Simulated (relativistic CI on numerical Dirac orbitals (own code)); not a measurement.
**Forbidden lines of Th XC**

Computed by Dirac equation for one electron, model QED (radiative potential, 1s self-energy scaled to tabulated hydrogen-like ionisation energies) (own radial code, finite nucleus).

Configuration list: 1s, 2s, 2p, 3s, 3p, 3d, 4s, 4p, 4d, 4f, 5s, 5p, 5d, 5f, 5g, 6s, 6p, 6d. Levels of other configurations are missing.

| λ vac (Å) | Lower | Upper | Type | A (s⁻¹) | gf | Branching (%) |
| --- | --- | --- | --- | --- | --- | --- |
| 0.1015 | 1s ²S1/2 [1] | 6d ²D5/2 [30] | E2 | 4.12e+13 | 3.82e-04 | 6.9 |
| 0.1015 | 1s ²S1/2 [1] | 6d ²D3/2 [28] | E2 | 5.08e+13 | 3.14e-04 | 7.1 |
| 0.1017 | 1s ²S1/2 [1] | 6s ²S1/2 [27] | M1 | 8.76e+12 | 2.72e-05 | 3.6 |
| 0.1027 | 1s ²S1/2 [1] | 5d ²D5/2 [22] | E2 | 6.77e+13 | 6.42e-04 | 6.6 |
| 0.1027 | 1s ²S1/2 [1] | 5d ²D3/2 [19] | E2 | 8.42e+13 | 5.33e-04 | 6.9 |
| 0.1029 | 1s ²S1/2 [1] | 5s ²S1/2 [18] | M1 | 1.50e+13 | 4.76e-05 | 3.9 |
| 0.1048 | 1s ²S1/2 [1] | 4d ²D5/2 [15] | E2 | 1.19e+14 | 1.18e-03 | 6.1 |
| 0.1050 | 1s ²S1/2 [1] | 4d ²D3/2 [12] | E2 | 1.50e+14 | 9.88e-04 | 6.4 |
| 0.1054 | 1s ²S1/2 [1] | 4s ²S1/2 [11] | M1 | 2.85e+13 | 9.49e-05 | 4.5 |
| 0.1099 | 1s ²S1/2 [1] | 3d ²D5/2 [9] | E2 | 2.07e+14 | 2.25e-03 | 4.7 |
| 0.1102 | 1s ²S1/2 [1] | 3d ²D3/2 [7] | E2 | 2.66e+14 | 1.94e-03 | 5.1 |
| 0.1114 | 1s ²S1/2 [1] | 3s ²S1/2 [6] | M1 | 6.21e+13 | 2.31e-04 | 6.3 |
| 0.1335 | 1s ²S1/2 [1] | 2s ²S1/2 [3] | M1 | 1.49e+14 | 7.96e-04 | n/a |
| 0.4436 | 2p ²P°1/2 [2] | 5f ²F°5/2 [21] | E2 | 1.69e+13 | 2.99e-03 | 3.3 |
| 0.4875 | 2p ²P°1/2 [2] | 4f ²F°5/2 [14] | E2 | 2.40e+13 | 5.13e-03 | 2.4 |
| 0.5192 | 2p ²P°3/2 [4] | 5f ²F°7/2 [24] | E2 | 2.00e+13 | 6.47e-03 | 4.1 |
| 0.5796 | 2p ²P°3/2 [4] | 4f ²F°7/2 [16] | E2 | 2.97e+13 | 1.19e-02 | 3.2 |
| 1.5562 | 3d ²D5/2 [9] | 5g ²G9/2 [25] | E2 | 5.91e+12 | 2.15e-02 | 2.1 |

Terms are leading LS components. Brackets give the number of a level in order of energy, since labels repeat. The list gives strong lines, with weight on those to low levels. Levels whose partners in the same complex of configurations lie outside the list can be far off, and so can their lines. Rates are taken at the computed energies, electric ones in the length gauge.

A run of the calculation behind this took 2 s on one thread (processor not recorded).
